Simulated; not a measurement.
Q: The darmstadtium ion Ds12+ is in [Hg] 5f14 6p4. Calculated with a radial shooting solver on a logarithmic mesh with Libxc functionals: scalar-relativistic Kohn-Sham, PBE, spin-polarised, spherical densities, finite nucleus; Fermi nuclear charge, rms radius of each element as measured or else 0.836 A^(1/3) + 0.57 fm. Open shells are filled with parallel spins first. One electron is removed from 5f, 6p, 5d, 6s in turn, with full relaxation. Which removal costs least, and what does each cost?

A: 6p 240.03 eV; 5f 259.34 eV; 6s 314.58 eV; 5d 449.73 eV. The 6p electron leaves first.

Timing: 5 timed runs behind this took 0.45 to 0.47 s of wall time each (median 0.46 s), on one thread (processor not recorded).
